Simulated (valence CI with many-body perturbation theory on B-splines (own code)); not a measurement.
## Sensitivity of CI+MBPT for Cm⁵⁶⁺

Computed by configuration interaction combined with many-body perturbation theory (CI+MBPT): four valence electrons over a frozen Dirac-Fock core [Kr], a basis of 6 s, 6 p, 5 d, 5 f, 1 g functions for each j, with the one-electron correlation potential Σ1 (screened to all orders), the two-electron term Σ2, the three-electron term Σ3, Breit, model QED; selected single and double excitations, second order for the rest, scaled by the run's own slope (own B-spline code, finite nucleus).

The last digits are not significant, and no measured levels were compared; by estimate large intervals hold to a few tenths of a per cent, small ones and those within an open d or f shell to about a per cent. The list stops below the first excitations out of the core. Only levels of the ground parity were solved; by the run's estimate the other parity begins above the list, which can be wrong where configurations are misplaced.

The reference run has the lowest level (4d3/2^4) J=0 and an ionisation energy of 3516.36 eV. Its largest variational space holds 8605 state functions.

Levels are named by their leading jj configuration (3d3/2^4 stands for four electrons in 3d with j = 3/2), which in mixed levels can hold well under half, so a name can repeat and another be missing. Letters in brackets count levels of one name in rising energy.

Changed runs:
A. size limit of the variational space 10000 → 3000; selection threshold (hartree) 2e-08 → 1e-05
B. three-electron term on → off
C. selection threshold (hartree) 2e-08 → 2e-07
D. highest l in the core sums 6 → 2 (bad on purpose)

Excitation energies of the reference run in cm⁻¹, and shifts in cm⁻¹:

| Level | Reference | A | B | C | D |
| --- | --- | --- | --- | --- | --- |
| (4d3/2^3 4d5/2) J=1 | 541985 | -14 | -641 | +0.2 | +4713 |
| (4d3/2^3 4d5/2) J=4 | 600157 | -77 | +285 | +3.6 | +8846 |
| (4d3/2^3 4d5/2) J=2 | 615771 | -72 | -1.3 | +3.4 | +5372 |
| (4d3/2^3 4d5/2) J=3 | 628967 | -77 | +377 | +3.5 | +7230 |
| (4d3/2^2 4d5/2^2) J=2 [a] | 1122160 | -33 | -615 | 0 | +8143 |
| (4d3/2^2 4d5/2^2) J=0 [a] | 1124660 | -11 | +136 | +0.6 | +5694 |
| (4d3/2^2 4d5/2^2) J=4 [a] | 1141230 | -47 | -351 | -0.1 | +11636 |
| (4d3/2^2 4d5/2^2) J=3 [a] | 1147480 | -54 | -11 | +1.2 | +10385 |
| (4d3/2^2 4d5/2^2) J=5 | 1166610 | -66 | +166 | -0.1 | +14789 |
| (4d3/2^2 4d5/2^2) J=6 | 1183270 | -67 | +89 | -0.1 | +17558 |
| (4d3/2^2 4d5/2^2) J=1 | 1189350 | -56 | +234 | +1.1 | +7192 |
| (4d3/2^2 4d5/2^2) J=3 [b] | 1200280 | -67 | +435 | +1.1 | +9776 |
| Ionisation energy (eV) | 3516.36 | +0.0016 | +0.049 | 0 | -1.00 |

Timing: 5 timed runs behind this took 19 to 37 s of wall time each (median 34 s), on one thread of Arm Neoverse V2. The hosts were shared with other jobs.
